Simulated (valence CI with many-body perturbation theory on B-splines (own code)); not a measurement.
Values are calculated unless marked as measured or tabulated.
**Cm LXVI: what the settings do**

Level of theory: relativistic CI+MBPT: three valence electrons over a frozen Dirac-Fock core [Ar] 3d10, a basis of 6 s, 6 p, 5 d, 3 f, 1 g functions for each j, with the one-electron correlation potential Σ1 (screened to all orders), the two-electron term Σ2, the three-electron term Σ3, Breit, model QED; selected single and double excitations, second order for the rest, scaled by the run's own slope (own B-spline code, finite nucleus).

The last digits are not significant, and no measured levels were compared; by estimate large intervals hold to a few tenths of a per cent, small ones and those within an open d or f shell to about a per cent.

The reference run has the lowest level (4s^2 4p1/2) J=1/2 and an ionisation energy of 4884.04 eV. Its largest variational space holds 2846 state functions.

Levels are named by their leading jj configuration (3d3/2^4 stands for four electrons in 3d with j = 3/2), which in mixed levels can hold well under half, so a name can repeat and another be missing. Letters in brackets count levels of one name in rising energy.

Changed runs:
A. correlating orbitals by l 3 3 3 2 1 → 3 5 5 4 0
B. size limit of the variational space 10000 → 3000
C. scale of Σ1 1 → 0.9
D. closed core [Ar] 3d10 → [Ar] 3d10 4s1 (bad on purpose)

Excitation energies of the reference run in cm⁻¹, and shifts in cm⁻¹:

```tsv
Level	Reference	A	B	C
(4s 4p1/2^2) J=1/2	1291160	-46	0	+169
(4s^2 4p3/2) J=3/2	3218890	+10	0	-441
(4s 4p1/2 4p3/2) J=3/2 [a]	4341040	-316	0	-270
(4s 4p1/2 4p3/2) J=5/2	4444890	-46	0	-272
(4s 4p1/2 4p3/2) J=3/2 [b]	4579850	+120	0	-267
(4s 4p1/2 4p3/2) J=1/2	4600760	+127	0	-274
(4s^2 4d3/2) J=3/2	5186670	+617	0	-133
(4s^2 4d5/2) J=5/2	5813880	+520	0	-294
(4p1/2^2 4p3/2) J=3/2	5862480	-151	0	-99
(4s 4p1/2 4d3/2) J=3/2 [a]	6209400	-40	0	+46
(4s 4p1/2 4d3/2) J=5/2	6308160	+225	0	+45
(4s 4p1/2 4d3/2) J=1/2	6460220	+617	0	+43
Ionisation energy (eV)	4884.04	-0.024	0	-0.23
```

No effect on these energies: B.

Run D: It gave no result: the perturbation theory needs a core of closed shells. The program said: "the core must hold closed shells only".

Run times: 4 of the runs behind this took 20 to 24 s of wall time each, on one thread of Arm Neoverse V1. The hosts were shared with other jobs, which can slow a run.
